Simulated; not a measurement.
Reactions of C2H8BGa (`B[CH2][GaH][CH3]`).

Computed with an electronic-structure code on PBE0-D4/def2-TZVP structures; ΔE is electronic, products minus reactants. CCSD(T)/CBS is the MP2 limit (def2-TZVPP, def2-QZVPP) plus CCSD(T) − MP2 in def2-TZVPP, frozen cores. This one scheme is used for every species. DFT in def2-TZVPP. For Br, Ga, Ge outer-core shells are correlated without core-valence functions, which leaves a few kJ/mol of doubt a bond. Scalar relativity is left out up to krypton. One conformer a species, not always the lowest. Close contacts that the SMILES don't draw, and that count in the energies: H···Al 1.92 Å in `B[S][Al]([F])[F]`; O···Ga 2.20 Å in `[CH3][GaH][O]CO`; Br···Ga 2.83 Å in `[CH3][GaH][CH2]Br`.

```
                                                                        reaction  r2SCAN-D4 (kJ/mol)  ωB97M-V (kJ/mol)  ωB97X-V (kJ/mol)  PBE-D4 (kJ/mol)  CCSD(T)/CBS(def2) (kJ/mol)
`B[CH2][GaH][CH3]` + `[F][Al]([F])[SH]` → `B[S][Al]([F])[F]` + `[CH3][GaH][CH3]`                 -60               -52               -53              -57                         -55
                           `B[CH2][GaH][CH3]` + `OCO` → `[CH3][GaH][O]CO` + `BC`                 -56               -54               -59              -42                         -51
         `B[CH2][GaH][CH3]` + `[BH2][Zn][OH]` → `C[BH][Zn][OH]` + `B[CH2][GaH2]`                 -16               -14               -13              -18                          -7
         `B[CH2][GaH][CH3]` + `[NH2][Ge][SH]` → `C[S][Ge][NH2]` + `B[CH2][GaH2]`                  53                53                51               51                          56
                            `B[CH2][GaH][CH3]` + HBr → `BBr` + `[CH3][GaH][CH3]`                 -44               -44               -47              -41                         -47
               `B[CH2][GaH][CH3]` + `C[SiH2]O` → `BO[SiH2]C` + `[CH3][GaH][CH3]`                 -97              -101              -103              -92                         -99
                              `B[CH2][GaH][CH3]` + H₂S → `[CH3][GaH][SH]` + `BC`                 -83               -80               -83              -78                         -78
                            `B[CH2][GaH][CH3]` + HBr → `[CH3][GaH][CH2]Br` + BH₃                 103                99                95              105                          94
          `B[CH2][GaH][CH3]` + `[F][GaH2]` → `[BH2][GaH][F]` + `[CH3][GaH][CH3]`                  60                59                53               58                          53
```

Largest T1 diagnostic: 0.017, for `[BH2][Zn][OH]`.

Wall times of runs on species here (2 to 12 atoms): PBE-D4/def2-TZVPP single point (22 runs), 0.2 to 4.2 s each on 2 to 4 threads; r2SCAN-D4/def2-TZVPP single point (22 runs), 0.45 to 7.5 s each on 2 to 4 threads; wB97X-V/def2-TZVPP single point (22 runs), 0.45 to 12 s each on 2 to 4 threads; CCSD(T)/def2-QZVPP single point (9 runs), 3.1 to 42 s each on 2 threads, plus one NVIDIA H100 GPU for 5 of the runs; MP2/def2-QZVPP single point (11 runs), 5.5 to 45 s each on 2 to 4 threads; PBE0-D4/def2-TZVP vibrational analysis (18 runs), 2.9 s to 3.6 min each on 2 to 4 threads. They ran on various AMD EPYC, Arm Neoverse and Intel Xeon processors (where recorded). Some hosts and some GPUs were shared, so the times are rough. The program was a development build.
